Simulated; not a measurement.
Neutral livermorium, 116 electrons, occupied as [Rn] 5f14 6d9.5 7s2 7p4.5 (fractional occupations, a model configuration).

All-electron calculation, scalar-relativistic Kohn-Sham, SOGGA, spin-polarised, spherical densities, point nucleus; open shells are filled with parallel spins first (spin-orbit coupling, left out, can overturn this in heavy ions). Program: a radial shooting solver on a logarithmic mesh with Libxc functionals.

Energy parts (Ry):
part                        energy
total                 -103787.5468
kinetic                146716.5205
electron-nucleus      -285284.2924
Hartree                 36224.7707
exchange-correlation    -1444.5456

Orbitals (lengths in bohr, moments of r in powers of bohr; <r^-3> diverges for s and p1/2):
| orbital | occ. | eigenvalue (Ry) | <r^2> | <r^-3> |
|---|---|---|---|---|
| 1s up | 1 | -15771.04 | 0.0001203 | - |
| 1s down | 1 | -15771.03 | 0.0001203 | - |
| 2s up | 1 | -3274.828 | 0.001746 | - |
| 2s down | 1 | -3274.826 | 0.001746 | - |
| 2p up | 3 | -2359.305 | 0.001945 | 138800 |
| 2p down | 3 | -2359.303 | 0.001945 | 138800 |
| 3s up | 1 | -885.1227 | 0.01153 | - |
| 3s down | 1 | -885.1210 | 0.01153 | - |
| 3p up | 3 | -642.9212 | 0.01457 | 37150 |
| 3p down | 3 | -642.9195 | 0.01457 | 37150 |
| 3d up | 5 | -513.3008 | 0.01255 | 3060 |
| 3d down | 5 | -513.2986 | 0.01255 | 3060 |
| 4s up | 1 | -258.1585 | 0.05154 | - |
| 4s down | 1 | -258.1557 | 0.05154 | - |
| 4p up | 3 | -180.2507 | 0.06805 | 10960 |
| 4p down | 3 | -180.2482 | 0.06805 | 10960 |
| 4d up | 5 | -131.0378 | 0.07358 | 855.2 |
| 4d down | 5 | -131.0349 | 0.07358 | 855.2 |
| 4f up | 7 | -86.73867 | 0.06588 | 200.7 |
| 4f down | 7 | -86.73594 | 0.06588 | 200.7 |
| 5s up | 1 | -70.13686 | 0.1961 | - |
| 5s down | 1 | -70.13133 | 0.1961 | - |
| 5p up | 3 | -44.03423 | 0.2725 | 3225 |
| 5p down | 3 | -44.02914 | 0.2725 | 3224 |
| 5d up | 5 | -25.84486 | 0.3462 | 225.1 |
| 5d down | 5 | -25.83932 | 0.3461 | 225.1 |
| 5f up | 7 | -9.39016 | 0.4734 | 40.57 |
| 5f down | 7 | -9.38201 | 0.4730 | 40.59 |
| 6s up | 1 | -14.46126 | 0.7749 | - |
| 6s down | 1 | -14.44544 | 0.7743 | - |
| 6p up | 3 | -7.08289 | 1.228 | 715.2 |
| 6p down | 3 | -7.05816 | 1.226 | 716.7 |
| 6d up | 5 | -2.06496 | 2.220 | 33.96 |
| 6d down | 4.5 | -2.02849 | 2.203 | 34.21 |
| 7s up | 1 | -1.71772 | 4.131 | - |
| 7s down | 1 | -1.66280 | 4.095 | - |
| 7p up | 3 | -0.43874 | 9.873 | 70.83 |
| 7p down | 1.5 | -0.37269 | 10.25 | 69.77 |

The highest occupied level is 7p down at -5.071 eV. Spin moment in Bohr magnetons: 2. Summed over all electrons, <r^2> = 97.67 bohr^2, which gives a Langevin (diamagnetic) susceptibility term of -77.4 x 10^-6 cm^3/mol. The density falls to 0.001 e/bohr^3 at r = 4.89 bohr.

Timing: the run behind this took 0.47 s of wall time on one thread (processor not recorded).
